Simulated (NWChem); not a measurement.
|  | SMILES | formula | geometry optimised at |
|---|---|---|---|
| A | C=C=C1OCO1 | C4H4O2 | B3LYP/6-31G* (spherical d) |
| B | [Al]([Br])([OH])[Cl] | AlHOBrCl | PBE-D3(BJ)/def2-SVP |
| C | N#C[C@@H]([SiH3])C | C3H7NSi | B3LYP/6-31G* (spherical d) |
| D | [SeH][Se]N | NH3Se2 | PBE-D3(BJ)/def2-SVP |

Rank by dipole moment, lowest first, as NWChem gives it at Hartree-Fock/pcseg-2. Flexible species stand in one conformer each, which need not be the lowest.

A (0.80 D), D (1.69 D), B (2.01 D), C (4.36 D)
